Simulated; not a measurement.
Reactions of `[OH][GeH2][SH]`.

Program: an electronic-structure code. Geometries: PBE0-D4/def2-TZVP. ΔE: electronic, gas phase. CCSD(T)/CBS adds triple-zeta CCSD(T) − MP2 to the extrapolated MP2 energy (def2 sets, frozen cores). This one scheme is used for every species, atoms too. DFT in def2-TZVPP. No spin–orbit coupling; open shells (•) take unrestricted orbitals. Spin–orbit coupling would lower the free atoms: a little for F. Elements past krypton have def2 core potentials. Bonds to Ge, Te are less sure, by a few kJ/mol each and by 10 to 20 or more in all where they break to atoms, as the def2 sets lack core-valence functions. Scalar relativity is left out up to krypton. Each species was taken in one conformer, which may not be the lowest.

```
                                                                             reaction  CCSD(T)/CBS(def2) (kJ/mol)
                                       `[OH][GeH2][SH]` + F• → `[OH][GeH2][S]`• + H–F                        -197
                                    `[OH][GeH2][SH]` + CH₃SH → `C[S][GeH2][OH]` + H₂S                           ?
`[OH][GeH2][SH]` + `N[CH2][GeH]([OH])[F]` → `N[CH2][GeH2][OH]` + `[OH][GeH]([F])[SH]`                           8
                                      `[OH][GeH2][SH]` + HCl → `[SH][GeH2][Cl]` + H₂O                         -44
                           `[OH][GeH2][SH]` + `OC1=NC1` → `[SH][GeH2][C]1=NC1` + `OO`                         330
                                                 `[OH][GeH2][SH]` → `[OH][GeH]` + H₂S                         155
                          `[OH][GeH2][SH]` + `N[SiH3]` → `[OH][GeH2][NH][SiH3]` + H₂S                          23
                                       `[OH][GeH2][SH]` + H–F → `[F][GeH2][SH]` + H₂O                           ?
                                    `[OH][GeH2][SH]` + CH₃OH → `C[O][GeH2][SH]` + H₂O                          -6
                                    `[OH][GeH2][SH]` + H₂Te → `[OH][GeH2][TeH]` + H₂S                           ?
```

Q: Fill in the missing values. (Estimate.)

A: the program gave: `[OH][GeH2][SH]` + CH₃SH → `C[S][GeH2][OH]` + H₂S: +3.0 kJ/mol; `[OH][GeH2][SH]` + H–F → `[F][GeH2][SH]` + H₂O: -27.9 kJ/mol; `[OH][GeH2][SH]` + H₂Te → `[OH][GeH2][TeH]` + H₂S: -16.1 kJ/mol.

Largest T1 diagnostic: 0.016, for `[OH][GeH]`.

Wall times of runs on species here (2 to 11 atoms): PBE0-D4/def2-TZVPP single point (23 runs), 0.15 to 12 s each on 2 to 4 threads; CCSD(T)/def2-TZVPP single point (23 runs), 0.25 s to 5.4 min each on 2 to 4 threads, plus one NVIDIA H100 GPU for 2 of the runs; PBE0-D4/def2-TZVP relaxation (23 runs), 0.6 s to 5.6 min each on 2 to 4 threads, plus one NVIDIA H100 GPU for one of the runs; PBE0-D4/def2-TZVP vibrational analysis (18 runs), 0.8 s to 2.6 min each on 2 to 4 threads. They ran on various AMD EPYC, Arm Neoverse and Intel Xeon processors (where recorded). Some hosts and some GPUs were shared with other jobs. The program was a development build.
